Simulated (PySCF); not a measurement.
This PySCF input asks for the NMR shieldings of SMILES [Si@@H]1(CCl)[C@H](C)[GeH2][CH2]1, C$_{4}$H$_{11}$ClGeSi; the geometry comes from GFN2-xTB.

```python
import basis_set_exchange as bse
import numpy as np
from pyscf import gto, dft
from pyscf.prop import nmr

atoms = """
C    -0.259896    1.920839   -0.780966
C    -0.414493    0.426544   -1.018790
Ge   -1.896391   -0.546733   -0.071825
C    -0.537320   -1.929832    0.391457
Si    0.864695   -0.780292   -0.234867
C     1.772523    0.006340    1.247037
Cl    2.953060    1.183232    0.620061
H    -0.249830    2.143286    0.284578
H     0.670447    2.289477   -1.210371
H    -1.086168    2.469793   -1.231572
H    -0.472068    0.241469   -2.093156
H    -3.103554   -1.003469   -0.867690
H    -2.437928    0.190908    1.129128
H    -0.625527   -2.830616   -0.207778
H    -0.484714   -2.229702    1.432873
H     1.853283   -1.371630   -1.142986
H     2.335027   -0.721335    1.825412
H     1.110095    0.548040    1.917798
"""
names = dict.fromkeys(["C", "Ge", "Si", "Cl", "H"], "pcSseg-1")
basis = {el: gto.basis.parse(bse.get_basis(n, elements=[el], fmt="nwchem")) for el, n in names.items()}
mol = gto.M(atom=atoms, basis=basis, charge=0, verbose=0)
mf = dft.RKS(mol, xc="PBE0")
mf.grids.level = 2
mf.grids.alignment = dft.numint.BLKSIZE   # the property module wants whole blocks of grid points
mf.conv_tol = 1e-9
mf.kernel()

calc = nmr.RKS(mf)   # GIAO
C = mf.mo_coeff
Co = C[:, mf.mo_occ > 0]
resp = mf.gen_response(singlet=True, hermi=2)
def vind(x):   # induced exchange potential for any number of trial vectors
    d = np.einsum("pi,xij,qj->xpq", C, 2 * x.reshape(-1, C.shape[1], Co.shape[1]), Co, optimize=True)
    return np.einsum("xpq,pi,qj->xij", resp(d - d.transpose(0, 2, 1)), C, Co, optimize=True).ravel()
mo1, _ = nmr.rhf.solve_mo1(calc, with_cphf=vind)
sigma = calc.kernel(mo1)
for i, s in enumerate(sigma):   # ppm
    w = np.linalg.eigvalsh((s + s.T) / 2)
    print("%2d %-2s iso %8.1f  s11 %8.1f  s22 %8.1f  s33 %8.1f" % (i, mol.atom_pure_symbol(i), w.mean(), *w))
```

Problem. What are the results?

Solution. 
```
 0 C  iso    171.0  s11    161.3  s22    166.7  s33    184.9
 1 C  iso    166.1  s11    132.4  s22    178.5  s33    187.4
 2 Ge iso   1446.5  s11   1360.1  s22   1412.1  s33   1567.4
 3 C  iso    189.3  s11    169.8  s22    196.7  s33    201.5
 4 Si iso    353.1  s11    330.1  s22    358.2  s33    371.0
 5 C  iso    156.6  s11    133.2  s22    140.5  s33    196.2
 6 Cl iso    933.9  s11    834.7  s22    872.4  s33   1094.7
 7 H  iso     30.3  s11     27.2  s22     29.1  s33     34.5
 8 H  iso     29.9  s11     24.6  s22     28.4  s33     36.7
 9 H  iso     30.3  s11     24.9  s22     28.0  s33     38.1
10 H  iso     29.8  s11     26.0  s22     28.8  s33     34.6
11 H  iso     26.8  s11     20.7  s22     21.0  s33     38.7
12 H  iso     27.3  s11     21.6  s22     22.6  s33     37.7
13 H  iso     31.1  s11     26.3  s22     27.9  s33     39.1
14 H  iso     31.4  s11     26.7  s22     27.9  s33     39.7
15 H  iso     26.6  s11     23.0  s22     24.9  s33     32.0
16 H  iso     28.6  s11     22.0  s22     28.3  s33     35.4
17 H  iso     28.4  s11     24.0  s22     27.5  s33     33.7
```

These numbers come from an equivalent density-fitted implementation of the same equations, which agrees with the script to about 0.01 ppm for H and up to a few tenths of a ppm for heavy atoms, so last digits may differ.

Relativistic effects, spin–orbit coupling among them, are left out; they matter for Ge and for the light atoms bonded to it.

Size and cost of the density-fitted run: 212 basis functions, 100 s wall time on 1 thread of an Arm Neoverse N1, shared host; peak memory 1 GiB.
